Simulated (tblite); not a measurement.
A tight-binding relaxation on `B[C@@H](CF)C[C@H](F)[SiH3]`.

Computed with GFN2-xTB geometry optimisation, gas phase (tblite 0.8.0). Start geometry: from a force field or distance geometry. The command runs a driver script over a list of jobs; the input below is this job's line of settings and its coordinates in Å.

Command:
```bash
OMP_NUM_THREADS=1 python probes_run.py task.json out
```

Input:
```
{"job": {"kind": "relax", "xc": "GFN2-xTB", "basis": "xTB"}, "charge": 0, "multiplicity": 1}
B     -1.558300     0.719700    -1.420400
C     -1.247100     0.075900    -0.044500
C     -2.078000    -1.188500     0.115700
F     -1.821500    -1.769200     1.312900
C      0.187500    -0.292300     0.209800
C      1.160700     0.835000     0.144900
F      1.173100     1.473700    -1.083000
Si     2.876100     0.127600     0.501800
H     -1.011200     1.720100    -1.721200
H     -2.721900     0.688200    -1.761000
H     -1.577900     0.770200     0.775400
H     -3.154300    -0.867100     0.077200
H     -1.867200    -1.911500    -0.677300
H      0.548100    -1.112900    -0.484600
H      0.227200    -0.720700     1.232300
H      0.978800     1.623500     0.914300
H      3.070800     0.239600     1.971000
H      3.926800     0.889600    -0.192800
H      2.878600    -1.291600     0.122000
```

Output:
```
step      E/eV     max force
  0    -722.75935    2.716
  1    -722.97008    1.767
  2    -723.10544    1.067
  3    -723.18737    0.679
  4    -723.23636    0.367
  5    -723.24863    0.287
  6    -723.26268    0.248
  7    -723.27187    0.231
  8    -723.28232    0.243
  9    -723.29119    0.210
... (134 lines left out)
144    -723.55955    0.013
145    -723.55959    0.015
146    -723.55963    0.014
147    -723.55967    0.014
148    -723.55970    0.013
149    -723.55974    0.012
150    -723.55976    0.016
151    -723.55979    0.016
152    -723.55981    0.013
153    -723.55983    0.008
```

«max force» is the largest atomic force in eV/Å.

Q: From which step on does the largest force stay under 0.1 eV/Å, and how much energy is left to gain from there?

A: From step 132 (0.074 eV/Å), 4.5 meV above the end.

Summary of the converged run: energy lowered by 18.5 kcal/mol over 153 steps; largest atomic force 0.008 eV/Å at the end.

Q: Give the final coordinates.

A: 0.632 Å rms from the input after alignment:
```
atom  x, y, z in Å
B1    -1.0547    0.8280   -1.2746
C2    -1.2792    0.0938    0.1513
C3    -2.2801   -1.0443    0.0709
F4    -2.4603   -1.6400    1.3069
C5     0.1029   -0.4214    0.5827
C6     1.0931    0.6941    0.3037
F7     0.7147    1.2046   -0.9705
Si8    2.9450    0.1954    0.2116
H9    -1.4879    1.9078   -1.4238
H10   -0.9576    0.1357   -2.2190
H11   -1.6387    0.7878    0.9186
H12   -3.2634   -0.6838   -0.2445
H13   -1.9419   -1.8358   -0.6047
H14    0.3614   -1.3015   -0.0113
H15    0.1345   -0.6970    1.6374
H16    0.9150    1.5339    0.9842
H17    3.3542   -0.1699    1.5659
H18    3.6821    1.3555   -0.2834
H19    3.0513   -0.9335   -0.7087
```

The run took 3.5 s wall on one thread of an AMD EPYC, no GPU, shared host with 64 logical CPUs at a one-minute load of 15.
Labels such as C1 count atoms from 1, the log's own numbers from 0.
